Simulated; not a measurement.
The numbers below are computed, except where a source is named.
Pu89+, 5 electrons, occupied as [He] 2s2 2p1. Code: a radial shooting solver on a logarithmic mesh with Libxc functionals. Model: scalar-relativistic Kohn-Sham, PBE, spin-unpolarised, spherical densities, finite nucleus; Fermi nuclear charge, rms radius 5.8948 fm.

Unscreened Slater integrals over Kohn-Sham orbitals (hartree).

integral    value
F0(2p,2p)  18.280
F2(2p,2p)  8.6148
F0(2p,2s)  17.373
G1(2p,2s)  10.075
F0(2p,1s)  24.987
G1(2p,1s)  4.8313
F0(2s,2s)  16.851
F0(2s,1s)  24.151
G0(2s,1s)  2.6832
F0(1s,1s)  72.960

Derived for the open shells (J is the average intra-shell exchange parameter used in DFT+U). 2p: J = F2/5 = 1.723 hartree.

The calculation behind this took 0.05 s of wall time on one thread (processor not recorded).
